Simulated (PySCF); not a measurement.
C4H3BrClF, SMILES C=C(F)/C(Br)=C/Cl. Atoms are numbered in the order given.

```xyz
10

C      0.1083    -2.7472     0.0000
C     -0.7099    -1.6913     0.0000
F     -2.0449    -1.8914     0.0000
C     -0.3662    -0.2641     0.0000
Br     1.4723     0.1924     0.0000
C     -1.3252     0.6810     0.0000
Cl    -1.0510     2.3762     0.0000
H      1.1876    -2.6135     0.0000
H     -0.3131    -3.7530     0.0000
H     -2.3755     0.3890     0.0000
```
Charge 0, spin multiplicity 1.

The structure is a stationary point at B3LYP-D3(BJ)/def2-SVP. The structure was generated by enumeration; whether it is a known compound was not checked. Other conformers were not sampled.

These are PySCF with PBE/def2-TZVP values and carry that method's errors.

ESP charges are fitted to the potential on shells at 1.4 to 2.0 van der Waals radii. Atomic charges (e):

```tsv
atom	Löwdin	ESP fit	IAO	meta-Löwdin	Mulliken
C1	-0.19	-0.64	-0.37	-0.31	-0.30
C2	-0.34	0.42	0.28	0.28	0.21
F3	0.21	-0.17	-0.26	-0.25	-0.16
C4	-0.43	-0.11	-0.11	-0.06	-0.04
Br5	0.38	0.01	0.05	0.01	-0.04
C6	-0.47	-0.16	-0.19	-0.14	-0.08
Cl7	0.42	-0.01	0.04	0.02	-0.04
H8	0.13	0.22	0.18	0.15	0.15
H9	0.14	0.25	0.18	0.15	0.14
H10	0.14	0.20	0.19	0.16	0.16
```

Give the Mayer and Wiberg (Löwdin basis) orders of the bonds. (An estimate is asked for; the answer gives what the named calculation found.)


```tsv
bond	Mayer	Wiberg
C1–C2	1.81	2.02
C2–F3	1.08	1.68
C2–C4	1.05	1.23
C4–Br5	1.12	1.56
C4–C6	1.71	1.92
C6–Cl7	1.18	1.79
C1–H8	0.93	0.87
C1–H9	0.94	0.88
C6–H10	0.92	0.85
```
